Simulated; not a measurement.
Spin states of [H3Si2]+, started from a rough xTB geometry. Each multiplicity (1, 3) was relaxed separately, from its own r2SCANh/def2-TZVP geometry; that of the singlet:

```xyz
5

Si     2.1305    -0.0454    -0.0748
Si    -0.2640     0.0183     0.0247
H     -0.6371     1.4223    -0.2598
H     -0.6232    -0.4663     1.3764
H     -0.6062    -0.9288    -1.0664
```

Charge 1. Energies are electronic, without zero-point terms. Only these multiplicities were tried. The multiplicity alone is fixed; the spatial state is the one that the search reached.

Give the order of the spin states from frozen-core CCSD(T)/def2-TZVP (restricted for the singlet, unrestricted otherwise).

Singlet < triplet. The singlet lies lowest; the triplet follows 20.4 kcal/mol above it.

| state | ΔE (kcal/mol) | <S²> of the reference | point group | bonding | Hessian |
|---|---|---|---|---|---|
| singlet | 0.0 | 0.00 | C3v | same bonds | minimum |
| triplet | 20.4 | 2.02 | Cs | same bonds | minimum |

- singlet: Bond lengths (Å): Si1–Si2 2.420, Si2–H3 1.480, Si2–H4 1.480, Si2–H5 1.480; angles (°): Si1–Si2–H3 104.3, Si1–Si2–H4 104.3, Si1–Si2–H5 104.3, H3–Si2–H4 114.1, H3–Si2–H5 114.1, H4–Si2–H5 114.1.
- triplet: Bond lengths (Å): Si1–Si2 2.553, Si2–H3 1.470, Si2–H4 1.477, Si2–H5 1.470; angles (°): Si1–Si2–H3 103.4, Si1–Si2–H4 91.4, Si1–Si2–H5 103.4, H3–Si2–H4 117.1, H3–Si2–H5 117.8, H4–Si2–H5 117.1.

singlet: The log notes that the restricted HF determinant, a minimum among restricted ones, is lowered by spin polarisation, as is common in HF with low-lying triplets, stretched bonds or diradicals.
